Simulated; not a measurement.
The numbers below are computed, except where a source is named.
Th4+, 86 electrons, occupied as [Rn] (the NIST ground configuration).

Code: a radial shooting solver on a logarithmic mesh with Libxc functionals. Model: scalar-relativistic Kohn-Sham, BP86, spin-polarised, spherical densities, finite nucleus; Fermi nuclear charge, rms radius 5.7848 fm.

Energy parts (Ry):
| part | energy |
|---|---|
| total | -52867.4889 |
| kinetic | 61555.3592 |
| electron-nucleus | -133045.6644 |
| Hartree | 19532.7071 |
| exchange-correlation | -909.8908 |

Orbitals (lengths in bohr, moments of r in powers of bohr; <r^-3> diverges for s and p1/2; r(90%) holds 90 % of the orbital's charge):
orbital  occ.  eigenvalue (Ry)  r(90%)      <r^2>  <r^-3>   <1/r>
1s          2        -8081.562  0.0261  0.0002786       -   117.9
2s          2        -1500.797  0.0924   0.004173       -   27.78
2p          6        -1257.312  0.0897   0.003689   43290   23.49
3s          2        -378.0386   0.224    0.02673       -   10.26
3p          6        -310.0087   0.234    0.02842   10410   9.045
3d         10        -248.7392   0.220    0.02364    1180   8.413
4s          2        -96.89235   0.475     0.1242       -   4.469
4p          6        -74.63454   0.515     0.1442    2702   3.954
4d         10        -51.47615   0.549     0.1581   277.6   3.570
4f         14        -26.68774   0.576     0.1609   61.18   3.221
5s          2        -23.25175   0.984     0.5432       -   1.995
5p          6        -16.46176    1.12     0.6901   619.2   1.726
5d         10         -9.12694    1.35     0.9762   51.12   1.422
6s          2         -5.76805    2.14      2.559       -  0.8663
6p          6         -4.05485    2.56      3.639   111.8  0.7134

The highest occupied level is 6p at -55.169 eV. The electron density at the nucleus is 5.731e+06 e/bohr^3 (large components only). Summed over all electrons, <r^2> = 47.38 bohr^2, which gives a Langevin (diamagnetic) susceptibility term of -37.5 x 10^-6 cm^3/mol. The density falls to 0.001 e/bohr^3 at r = 3.49 bohr.

Run time: the run behind this took 0.25 s (wall time) on one thread (processor not recorded).
